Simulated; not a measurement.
Results of a calculation; reference values are marked as such.
Question: The mean radii <r> (bohr) of the occupied orbitals of an atom or ion are listed with their occupations. Code: a radial shooting solver on a logarithmic mesh with Libxc functionals. Model: scalar-relativistic Kohn-Sham, LDA (Slater exchange, Perdew-Wang correlation), spin-unpolarised, spherical densities, finite nucleus; Fermi nuclear charge, rms radius of each element as measured or else 0.836 A^(1/3) + 0.57 fm.

| orbital | occ. | <r> |
|---|---|---|
| 1s | 2 | 0.009307 |
| 2s | 2 | 0.03913 |
| 2p | 6 | 0.04013 |
| 3s | 2 | 0.1026 |
| 3p | 6 | 0.1132 |
| 3d | 10 | 0.1048 |
| 4s | 2 | 0.2187 |
| 4p | 6 | 0.2480 |
| 4d | 10 | 0.2563 |
| 4f | 14 | 0.2425 |
| 5s | 2 | 0.4290 |
| 5p | 6 | 0.5004 |
| 5d | 10 | 0.5624 |
| 6s | 2 | 0.8611 |
| 5f | 14 | 0.6559 |
| 6p | 6 | 1.076 |
| 6d | 10 | 1.470 |
| 7s | 2 | 2.054 |
| 7p | 3 | 3.263 |

Name the element and its charge.

Answer: Z = 115, moscovium, charge 0: Mc in [Rn] 5f14 6d10 7s2 7p3. The 1s radius gives Z: for a bare nucleus <r> = (2 gamma + 1)/(2Z) with gamma = sqrt(1 - (Z/c)^2), 0.009077 bohr for Z = 115, and screening makes it slightly larger (0.009307 here). The occupations add up to 115, and the charge is Z minus that.

Time and hardware: the run behind this took 0.22 s of wall time on one thread (processor not recorded).
